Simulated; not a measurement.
Reaction (formal exchange of groups at the Si–C bond): `CC(F)[SiH2]F` + `[CH3][Al]([OH])[OH]` → `[CH3][Al]([OH])[SiH2]F` + `CC(O)F`

Gas-phase electronic energies from the program, PBE0-D4/def2-TZVP geometries. CBS: MP2 limit from def2 TZ/QZ plus the TZ coupled-cluster correction, frozen cores. Functionals use def2-TZVPP. Each species was taken in one conformer, which may not be the lowest.

```json
{"level": "PBE-D4", "ΔE (kcal/mol)": "32.8"}
{"level": "CCSD/def2-TZVPP", "ΔE (kcal/mol)": "38.1"}
```

Q: What does CCSD(T)/CBS give? (An estimate is asked.)

A: the program gave: +38.9 kcal/mol. The listed levels differ from it by -6.1, -0.8 kcal/mol.

Largest T1 diagnostic among the species: 0.012.

The D4 term adds +0.8 kcal/mol with B3LYP and +0.4 kcal/mol with PBE0; it sums over pairs of atoms, weighted by their polarisabilities, and B3LYP, whose exchange is more repulsive, gets the larger term. From PBE to PBE0 (25 % exact exchange), in def2-TZVPP and without D4, ΔE moves by +1.1 kcal/mol.

B3LYP here is the variant with VWN-RPA as its local correlation; programs differ in this.

CCSD(T)/CBS has its own doubt, a few kJ/mol and more with outer-core shells, so smaller differences from it don't rank the levels.

Wall times of runs on species here (9 to 11 atoms): PBE-D4/def2-TZVPP single point (4 runs), 1.4 to 11 s each; CCSD(T)/def2-TZVPP single point (4 runs), 37 s to 2.6 min each. They ran on 2 to 4 threads of various Arm Neoverse and Intel Xeon processors. The hosts were shared, so the times are rough. The program was a development build.
